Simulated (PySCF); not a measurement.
Give a PBE0-D3(BJ)/def2-SVP geometry of PhCH2CHF2, `FC(F)Cc1ccccc1`.

Z-matrix in Å and degrees, rows numbered from 1:
```
F 
C   1  1.3544
F   2  1.3527  1  107.44
C   2  1.5116  1  110.49  3   119.58
C   4  1.5037  2  113.25  1    66.07
C   5  1.3986  4  120.68  2   105.51
C   6  1.3941  5  120.86  4  -178.52
C   7  1.3930  6  120.04  5     0.15
C   8  1.3948  7  119.60  6    -0.04
C   9  1.3923  8  120.26  7    -0.02
H   2  1.1044  1  107.86  3  -116.67
H   4  1.1020  2  106.69  1   -56.87
H   4  1.0998  2  107.22  1  -171.67
H   6  1.0938  5  119.43  4     1.87
H   7  1.0926  6  119.80  5  -179.73
H   8  1.0925  7  120.20  6  -179.92
H   9  1.0927  8  120.04  7  -179.96
H  10  1.0922  5  119.39  4    -1.15
```

The 6-membered ring C5–C6–C7–C8–C9–C10 has internal angles of 118.6° to 120.9° (sum 720°, against 720° for a flat polygon); it is planar, 0.00 Å rms from its mean plane, widest ring torsion 0°. Of the pairs four or more bonds apart, F1···C10 is among the closest relative to their van der Waals radii: 3.03 Å, 96 % of the sum of Bondi's values. The 8 C–C bonds span 1.392 Å (C9–C10, aromatic) to 1.512 Å (C2–C4, drawn single), a spread of 0.120 Å.

Computed with PBE0-D3(BJ)/def2-SVP geometry optimisation, gas phase (PySCF 2.14.0).

Point group: C1 (no symmetry element, even within 0.4 Å). PBE0-D3(BJ)/def2-SVP frequencies: not computed here. The numbers are those of one conformer (F1–C2–C4–C5 66°, C2–C4–C5–C6 106°).

Time: 2.9 min. Hardware: Arm Neoverse V1, one thread (shared host). That covers the optimisation of the geometry.
